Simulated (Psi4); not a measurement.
trans-dichloroethylene (C2H2Cl2), singlet, geometry from GFN2-xTB, with bond 6-3 at 2.0 times its length. Base run: B3LYP/STO-3G in Psi4.

Psi4 was given this input:
```
memory 2 GB

molecule mol {
0 1
Cl    2.103286    0.360991    0.018303
C     0.552264   -0.364825   -0.001240
C    -0.552264    0.364825    0.001240
Cl   -2.103286   -0.360991   -0.018303
H     0.558290   -1.443262   -0.015389
H    -0.564317    2.521699    0.029537
}

set {
  basis sto-3g
  reference rks
}

energy('b3lyp')
print_variables()
```

Variants of this job, named by their change:

| change | ΔE vs base (mEh) | SCF cycles | grid points | basis functions |
|---|---|---|---|---|
| base | 0.000 | 8 | 125230 | 30 |
| level_shift = 1.0 | 0.000 | 10 | 125230 | 30 |
| dft_spherical_points = 434 | -0.004 | 8 | 179843 | 30 |
| soscf = true | 0.000 | 6 | 125230 | 30 |
| cholesky_tolerance = 1e-6 (with scf_type cd) | 2.029 | 8 | 125230 | 30 |
| cholesky_tolerance = 1e-3 (with scf_type cd) | 2.040 | 8 | 125230 | 30 |
| dft_spherical_points = 110 | 0.059 | 8 | 45920 | 30 |
| dft_nuclear_scheme = stratmann | -0.004 | 8 | 117204 | 30 |
| guess = modhuckel | 0.000 | 12 | 125230 | 30 |
| dft_radial_points = 50 | 0.014 | 8 | 84758 | 30 |
| dft_radial_scheme = multiexp | 0.003 | 8 | 134429 | 30 |
| dft_radial_scheme = mura | 0.003 | 8 | 128315 | 30 |
| dft_radial_points = 35 | -0.979 | 8 | 59482 | 30 |
